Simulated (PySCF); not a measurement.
**A survey of 29Si NMR shifts**

[PySCF: GFN2-xTB structure; σ from GIAO-PBE0/pcSseg-1; averaged over atoms made equivalent by symmetry, fast rotation or ring inversion; no relativistic terms; isolated molecule; single conformer]

Shieldings were converted by a linear fit to measured shifts: 29Si (scatter 8.9 ppm rms, 25.8 ppm with the 6 outliers that the fit left out vs TMS, solution or neat liquid). A few per cent of atoms miss by over 2 rms, more outside the fitted compound classes.

Problem. Give the 29Si shifts of `CC(C)O[SiH2]C([SiH3])[SiH3]`, `C[C@]([SiH3])(CO)C[SiH2][SiH3]`, `CCCN1CCN[SiH2]1`, `CC(C)OC([SiH3])([SiH3])[SiH3]`, `CC/C(C)=N\N(C)[SiH3]`, `Fc1[pH]c([SiH3])cc1[SiH3]`.

Solution. 
| compound | environment | δ (ppm) |
| --- | --- | --- |
| [CH3:1][CH:2]([CH3:3])[O:4][SiH2:5][CH:6]([SiH3:7])[SiH3:8] | Si5: silicon bonded to C, O, 2 H | -26.7 |
| [CH3:1][CH:2]([CH3:3])[O:4][SiH2:5][CH:6]([SiH3:7])[SiH3:8] | Si7/8: silicon bonded to C, 3 H (×2) | -68.0 |
| [CH3:1][C@:2]([SiH3:3])([CH2:4][OH:5])[CH2:6][SiH2:7][SiH3:8] | Si3: silicon bonded to C, 3 H | -57.8 |
| [CH3:1][C@:2]([SiH3:3])([CH2:4][OH:5])[CH2:6][SiH2:7][SiH3:8] | Si7: silicon bonded to C, Si, 2 H | -76.4 |
| [CH3:1][C@:2]([SiH3:3])([CH2:4][OH:5])[CH2:6][SiH2:7][SiH3:8] | Si8: silicon bonded to Si, 3 H | -99.1 |
| CCCN1CCN[SiH2]1 | silicon bonded to 2 N, 2 H, in a 5-membered ring | -32.3 |
| CC(C)OC([SiH3])([SiH3])[SiH3] | silicon bonded to C, 3 H (×3) | -64.6 |
| CC/C(C)=N\N(C)[SiH3] | silicon bonded to N, 3 H | -56.6 |
| [F:1][c:2]1[pH:3][c:4]([SiH3:5])[cH:6][c:7]1[SiH3:8] | Si5: silicon bonded to C, 3 H | -69.5 |
| [F:1][c:2]1[pH:3][c:4]([SiH3:5])[cH:6][c:7]1[SiH3:8] | Si8: silicon bonded to C, 3 H | -80.1 |

Run times: 6 timed runs behind this (PBE0/pcSseg-1 NMR shielding; inputs of 16 to 24 atoms) took 35 s to 3.3 min of wall time each (median 44 s), on one thread of various Arm Neoverse and Intel Xeon processors (where recorded). Some hosts were shared, so the times are rough.
